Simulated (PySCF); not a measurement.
Input for PySCF: R-B3LYP/LANL2DZ on H5InO (SMILES O.[InH3]), a point of a bond scan (R = 2.605 Å).

```python
from pyscf import gto, scf, dft, mp
from pyscf.data.elements import chemcore

mol = gto.M(
    atom='''
    In   -0.36095221    0.17309919   -0.05440383
    H    -0.82083159    0.51181412    1.57891590
    H     0.36856977    1.41742178   -1.02914216
    H    -0.94566902   -1.26456799   -0.84299448
    O     1.83588546   -0.87356374    0.37552369
    H     3.73286229    0.44355080   -0.82930101
    H     1.85903622   -1.77227471    0.02552668
    ''',
    basis='lanl2dz',
    ecp={'In': 'lanl2dz'},
    charge=0, spin=0, verbose=3, max_memory=1800)
mf = dft.RKS(mol, xc='b3lyp')
mf.conv_tol = 1e-8
mf.max_cycle = 100
mf.kernel()
if not mf.converged:
    mf = mf.newton().run(mf.mo_coeff, mf.mo_occ)
```

Output:

```
converged SCF energy = -79.8447064555319
```

The run converged.

Cost: very roughly 4 core-seconds.
